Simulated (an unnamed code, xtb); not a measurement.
**Relative energy of two structures of GaGeH3O**

We compare X, a singlet given by its coordinates, with Y, a singlet given by its coordinates. Both are isolated molecules in the gas phase, relaxed with B3LYP-D3(BJ)/6-311G**.

X (Å):

```xyz
6

Ga    0.6151    3.0696    0.0363
Ge    2.7182    1.8382   -0.2333
O    -0.9558    3.9178    0.1949
H    -1.0125    4.7475    0.6802
H     3.1780    3.3377   -0.5915
H     2.7489    2.1828    1.3379
```

Close contacts (Å): Ga1–Ge2 2.45, Ga1–O3 1.79, Ge2–H5 1.61, Ge2–H6 1.61, O3–H4 0.96.

Y (Å):

```xyz
6

Ga    0.0599    1.6067    0.5019
Ge   -0.3697   -0.8784   -1.0676
O     1.1706    0.4280   -0.7042
H     2.0002    0.0296   -0.4225
H    -0.5012   -1.1954    0.5187
H    -1.2677    0.4924   -0.7922
```

Close contacts (Å): Ga1–Ge2 2.97, Ga1–O3 2.02, Ge2–O3 2.05, Ga1–H6 2.16, Ge2–H5 1.62, Ge2–H6 1.66, O3–H4 0.96.

Task: Which of the two would you expect CCSD(T)/def2-TZVP electronic energies to favour?

Result: Structure Y; the calculation gives E(Y) − E(X) = −4.2 kcal/mol.

How the difference moves with the method:

```csv
level,geometry,E(Y) − E(X) (kcal/mol),departure from the last row (kcal/mol),"job, with rough time for the two"
GFN2-xTB,GFN2-xTB,+0.1,+4.3,optimisation
HF/STO-3G,GFN2-xTB,+19.0,+23.2,"single point, 1.9 s"
r2SCAN-D4/def2-SVP,GFN2-xTB,−4.6,−0.3,"single point, 2.8 s"
B3LYP-D3(BJ)/6-311G**,B3LYP-D3(BJ)/6-311G**,−8.2,−4.0,"optimisation, 2.3 min"
HF/def2-TZVP,B3LYP-D3(BJ)/6-311G**,−7.8,−3.6,part of the CCSD(T) run
MP2/def2-TZVP,B3LYP-D3(BJ)/6-311G**,−1.5,+2.7,part of the CCSD(T) run
CCSD(T)/def2-TZVP,B3LYP-D3(BJ)/6-311G**,−4.2,,"single point, 52 s"
```

HF/STO-3G puts the two in the other order. GFN2-xTB finds them nearly level. The largest departure from CCSD(T)/def2-TZVP is that of HF/STO-3G, 23.2 kcal/mol.

With harmonic frequencies from B3LYP-D3(BJ)/6-311G** (ideal gas, rigid rotor, one conformer each, 298.15 K, 1 atm): on the last row, ΔE + ΔZPE = −3.3, ΔH = −3.9, ΔG = −2.7 kcal/mol.

The correlated steps freeze 19 core orbitals; the filled d shell of Ga and Ge is correlated, in a basis made for valence electrons. Mirror images aren't counted in ΔG. Programs: unnamed code, xtb 6.7.1; the last row on 2 threads of Intel(R) Xeon(R) Platinum 8259CL CPU @ 2.50GHz (Skylake/Cascade Lake) on a shared host.
